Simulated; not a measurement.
The numbers below are computed, except where a source is named.
Trend from Rf to Hs: ionisation energy by Delta-SCF between NIST ground configurations, and size. Level of theory: scalar-relativistic Kohn-Sham, PBEsol, spin-polarised, spherical densities, point nucleus; open shells are filled with parallel spins first (spin-orbit coupling, left out, can overturn this in heavy ions) (a radial shooting solver on a logarithmic mesh with Libxc functionals).

[
 {"species": "Rf", "configuration": "[Rn] 5f14 6d2 7s2", "IE (eV)": "5.963", "NIST (eV)": "6.02", "kind": "theory", "-e(HOMO) (eV)": "2.516 (6d)", "outermost": "7s", "<r> outermost (bohr)": "3.31"},
 {"species": "Db", "configuration": "[Rn] 5f14 6d3 7s2", "IE (eV)": "7.194", "NIST (eV)": "6.8", "kind": "theory", "-e(HOMO) (eV)": "3.467 (6d)", "outermost": "7s", "<r> outermost (bohr)": "3.19"},
 {"species": "Sg", "configuration": "[Rn] 5f14 6d4 7s2", "IE (eV)": "8.363", "NIST (eV)": "7.8", "kind": "semi-emp.", "-e(HOMO) (eV)": "4.388 (6d)", "outermost": "7s", "<r> outermost (bohr)": "3.08"},
 {"species": "Bh", "configuration": "[Rn] 5f14 6d5 7s2", "IE (eV)": "9.492", "NIST (eV)": "7.7", "kind": "semi-emp.", "-e(HOMO) (eV)": "5.291 (6d)", "outermost": "7s", "<r> outermost (bohr)": "2.99"},
 {"species": "Hs", "configuration": "[Rn] 5f14 6d6 7s2", "IE (eV)": "7.981", "NIST (eV)": "7.6", "kind": "semi-emp.", "-e(HOMO) (eV)": "3.888 (6d)", "outermost": "7s", "<r> outermost (bohr)": "2.84"}
]

Reference values: NIST Atomic Spectra Database (exp. = measured, semi-emp. = semi-empirical, theory = theoretical value adopted there). Open shells are spherical and high-spin; term and fine-structure splittings are not resolved. Spin-orbit splitting is averaged out at the scalar-relativistic level.

Time and hardware: 10 timed runs behind this needed 0.38 to 0.48 s of wall time each (median 0.42 s), on one thread (processor not recorded).
